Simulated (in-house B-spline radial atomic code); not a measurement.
Ionising Sg8+ with different functionals

Computed with a radial B-spline atomic code at the basis-set limit: four-component Dirac-Coulomb Hamiltonian, Fermi nucleus of rms radius 5.96664 fm, spin-restricted, spherical fractional occupations for the functionals. The ionisation energy is the difference of two self-consistent energies, [Rn] 5f12 → [Rn] 5f11, without Breit or QED terms; ε is the level of the shell that loses the electron (mean over j). The electron is taken from both j subshells in proportion to 2j + 1, so the result is a j average, not the step between ground levels.

Hybrids are left out here: with spherical fractional occupations of an open shell their exact exchange keeps a self-interaction that integer-occupation calculations don't have.

```
           method  rung  ΔSCF (eV)  -ε(5f) (eV)
         LDA VWN5   LDA     154.75       143.00
 relativistic LDA   LDA          ?            ?
         LDA PW92   LDA     154.73       142.99
LDA exchange-only   LDA     152.59       140.86
              PBE   GGA     154.50       142.75
           PBEsol   GGA     154.52       142.77
             BLYP   GGA     154.14       142.40
             RPBE   GGA          ?            ?
             PW91   GGA     154.58       142.83
             BP86   GGA     154.58       142.83
             AM05   GGA     154.57       142.82
             OLYP   GGA     155.39       143.60
```

Q: What does RPBE give?

A: ΔSCF 154.46 eV, and -ε(5f) = 142.71 eV.

Q: What does relativistic LDA give?

A: ΔSCF 155.04 eV, and -ε(5f) = 143.29 eV.

Q: How do they compare with the NIST value?

A: NIST lists 152 eV ± 2.2 (tabulated theory, ground level to ground level). Errors run from +0.59 to +3.39 eV; all lie within about twice that uncertainty, so the table can't rank the methods.

Time and hardware: 12 timed runs behind this took 2.1 to 2.6 s of wall time each (median 2.3 s), on one thread (processor not recorded).
